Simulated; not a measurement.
All-electron atom: Ac XVII in [Xe] 4f14 5d5 (the NIST ground configuration). Method: scalar-relativistic Kohn-Sham, BLYP, spin-polarised, spherical densities, finite nucleus; open shells are filled with parallel spins first (spin-orbit coupling, left out, can overturn this in heavy ions); Fermi nuclear charge, rms radius 5.6697 fm; computed with a radial shooting solver on a logarithmic mesh with Libxc functionals.

Radial electron density D(r) = 4 pi r^2 rho(r):

```
   r/bohr * D(r) (the largest magnitude, 173, reaches the edge; | marks zero)
 0.001731 |           *
 0.001999 |             *
  0.00229 |                *
 0.002645 |                  *
  0.00303 |                     *
   0.0035 |                        *
 0.004042 |                            *
  0.00463 |                               *
 0.005348 |                                  *
 0.006127 |                                    *
 0.007075 |                                      *
 0.008106 |                                       *
 0.009362 |                                       *
  0.01073 |                                       *
  0.01239 |                                      *
  0.01419 |                                    *
  0.01639 |                                   *
  0.01878 |                                   *
  0.02169 |                                    *
  0.02504 |                                       *
  0.02869 |                                           *
  0.03314 |                                                *
  0.03796 |                                                    *
  0.04384 |                                                      *
  0.05023 |                                                     *
  0.05801 |                                                 *
  0.06646 |                                             *
  0.07676 |                                          *
  0.08794 |                                           *
   0.1016 |                                                *
   0.1173 |                                                   *
   0.1344 |                                                   *
   0.1552 |                                             *
   0.1778 |                                     *
   0.2053 |                               *
   0.2352 |                               *
   0.2717 |                                  *
   0.3113 |                                    *
   0.3595 |                                 *
   0.4118 |                          *
   0.4756 |                  *
   0.5449 |            *
   0.6293 |          *
   0.7268 |        *
   0.8327 |      *
   0.9616 |    *
    1.102 |  *
    1.272 |*
    1.458 *
    1.684 *
    1.929 *
    2.228 *
    2.552 *
```

D(r) has 4 maxima, at r = 0.00914, 0.0442, 0.124, 0.309 bohr, and minima at 0.0182, 0.0786, 0.221 bohr, inside which lie 1.85, 10.89, 30.13 electrons.

Run time: the run behind this took 0.27 s of wall time on one thread (processor not recorded).
